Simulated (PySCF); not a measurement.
**Distorted geometries of Yb(CCH)3**

Yb(CCH)3 (singlet in the valence; each metal's 4f electrons, 13 of them, lie in its core potential, out of spins and levels). PySCF 2.14.0, RKS PBE, Yb lcecp-1-SVP with ECP59, C def2-SVP, H def2-SVP; non-relativistic Hamiltonian with scalar-relativistic core potentials where named; density fitting; no spin-orbit coupling. Relaxed geometry:

```xyz
10

Yb    0.0000    0.0000    0.0000
C     2.2851    0.0000    0.0000
C     3.5268    0.0000    0.0000
H     4.6112    0.0000    0.0000
C    -1.1425    1.9789    0.0000
C    -1.7634    3.0543    0.0000
H    -2.3056    3.9934    0.0000
C    -1.1425   -1.9789    0.0000
C    -1.7634   -3.0543    0.0000
H    -2.3056   -3.9934    0.0000
```

Order these distorted geometries by energy above the relaxed one, lowest first.
A.
```xyz
10

Yb    0.1322    0.0178    0.1543
C     1.9760   -0.2159   -0.0603
C     3.5012    0.2822   -0.0804
H     4.8501    0.0180    0.2202
C    -0.9049    2.0638   -0.1480
C    -1.8157    2.8195    0.0149
H    -2.3482    3.8858   -0.1778
C    -1.1136   -1.9723    0.1177
C    -1.8661   -3.1226    0.0486
H    -2.4110   -3.7763   -0.0892
```
B.
```xyz
10

Yb   -0.0777    0.0500   -0.1157
C     2.3783   -0.1278   -0.0284
C     3.5516    0.0032    0.1209
H     4.5375    0.0951   -0.0993
C    -1.1303    1.9401   -0.0832
C    -1.7749    3.0326    0.0548
H    -2.2463    4.1527    0.0600
C    -1.2240   -1.9296    0.0352
C    -1.6379   -3.0912   -0.0334
H    -2.3762   -4.1251    0.0891
```
C.
```xyz
10

Yb    0.0427   -0.0278    0.0054
C     2.3405    0.2963   -0.0764
C     3.5056    0.1491    0.1059
H     4.5049   -0.0262   -0.0801
C    -1.3344    2.0627   -0.0718
C    -1.8650    2.8600   -0.1457
H    -2.1472    3.7178   -0.1127
C    -0.9166   -2.0984    0.1813
C    -1.9795   -2.9837    0.0295
H    -2.1510   -3.9498    0.1646
```

B (1.47 eV), A (8.31 eV), C (9.14 eV).

Which forces (eV/Å) act in the one that lies 1.47 eV up?


```
Yb   2.18 -1.91  0.06
C   -6.92 -0.26 -0.27
C    2.27  0.24  0.32
H    3.30  0.29 -0.12
C   -2.19  3.56  0.42
C    0.21  1.04 -0.48
H    1.18 -3.16  0.10
C    0.55  1.04 -0.14
C   -3.26 -4.10  0.67
H    2.67  3.27 -0.55
```
Forces carry noise of the integration grid, about 0.01 to 0.03 eV/Å.

An lcecp potential fixes the number of 4f electrons, so in runs with it no electron can move into or out of that shell.

Run times: 4 timed runs behind this (inputs of 10 atoms) needed 4.8 to 29 s of wall time each, on 4 threads of Arm Neoverse V1. The hosts were shared with other jobs.
